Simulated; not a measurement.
`BC(C)C=N` + `C=C=N` → `BC(C)N=C=C` + `C=N`  (substitution at a C–C bond)

Computed with an electronic-structure code on PBE0-D4/def2-TZVP structures; ΔE is electronic, products minus reactants. CCSD(T)/CBS is the MP2 limit (def2-TZVPP, def2-QZVPP) plus CCSD(T) − MP2 in def2-TZVPP, frozen cores. This one scheme is used for every species. DFT in def2-TZVPP. B3LYP here is the variant with VWN-RPA as its local correlation; programs differ in this. Each species was taken in one conformer, which may not be the lowest.

`BC(C)C=N`:

Cartesian coordinates in Å:
```
B -1.194 0.235 -1.148
C -0.104 0.287 -0.040
C -0.590 0.204 1.405
C 1.095 -0.558 -0.299
N 2.124 -0.115 -0.885
H -0.941 -0.151 -2.250
H -2.282 0.678 -0.911
H 0.212 1.332 -0.261
H -1.459 0.845 1.560
H 0.188 0.504 2.111
H -0.887 -0.818 1.657
H 1.013 -1.598 0.054
H 2.826 -0.846 -0.993
```

`C=C=N`:

Cartesian coordinates in Å:
```
C 0.840 0.075 0.479
C -0.213 -0.075 -0.277
N -1.123 -0.254 -1.065
H 1.379 1.012 0.482
H 1.173 -0.734 1.115
H -2.057 -0.024 -0.734
```

`BC(C)N=C=C`:

```xyz
14

B     0.512   -0.315    1.841
C    -0.273   -0.014    0.528
C    -1.154    1.199    0.875
N     0.592    0.333   -0.590
C     0.744   -0.354   -1.576
C     0.960   -1.042   -2.668
H    -0.080   -0.821    2.750
H     1.652    0.013    1.973
H    -0.934   -0.852    0.264
H    -1.849    0.957    1.681
H    -0.546    2.055    1.175
H    -1.732    1.495   -0.003
H     0.346   -0.885   -3.544
H     1.760   -1.769   -2.706
```

`C=N`:

```xyz
5

C    -0.001   -0.281    0.270
N    -0.451    0.778   -0.245
H     0.847   -0.857   -0.119
H    -0.477   -0.672    1.172
H     0.081    1.033   -1.078
```

```
             level  ΔE (kJ/mol)  difference from CCSD(T)/CBS
            PBE-D4         42.3                          3.2
         r2SCAN-D4         44.3                          5.2
           PBE0-D4         43.4                          4.3
          B3LYP-D4         38.0                         -1.1
           ωB97X-V         41.4                          2.3
           ωB97M-V         43.4                          4.3
            B2PLYP         38.0                         -1.1
               PBE         42.7                          3.6
            r2SCAN         44.7                          5.6
              PBE0         43.8                          4.7
             B3LYP         38.5                         -0.6
     HF/def2-TZVPP         36.8                         -2.3
    MP2/def2-TZVPP         38.5                         -0.6
SCS-MP2/def2-TZVPP         35.9                         -3.2
   CCSD/def2-TZVPP         38.8                         -0.3
CCSD(T)/def2-TZVPP         38.3                         -0.8
     HF/def2-QZVPP         36.7                         -2.4
    MP2/def2-QZVPP         39.0                         -0.1
SCS-MP2/def2-QZVPP         36.4                         -2.7
      HF/CBS(def2)         36.7                         -2.4
     MP2/CBS(def2)         39.3                          0.2
    CCSD/CBS(def2)         39.6                          0.5
       CCSD(T)/CBS         39.1                            0
```

Largest T1 diagnostic among the species: 0.015.

CCSD(T)/CBS has its own doubt, a few kJ/mol and more with outer-core shells, so smaller differences from it don't rank the levels.

Wall times of runs on species here (5 to 14 atoms): PBE0-D4/def2-TZVPP single point (4 runs), 0.6 to 3.3 s each on 2 to 4 threads; B97M-V/def2-TZVPP single point (2 runs), 1.8 to 3.2 s each on 2 to 4 threads; r2SCAN-D4/def2-TZVPP single point (4 runs), 1.2 to 5.5 s each on 2 to 4 threads; PBE0-D4/def2-TZVP vibrational analysis (2 runs), 11 to 15 s each on 2 to 4 threads; MP2/def2-QZVPP single point (2 runs), 28 to 29 s each on 4 threads; CCSD(T)/def2-TZVPP single point (4 runs), 2.5 s to 14 min each on 2 to 4 threads. They ran on Arm Neoverse V1 or Arm Neoverse V2 (where recorded). Some hosts were shared with other jobs. The program was a development build.
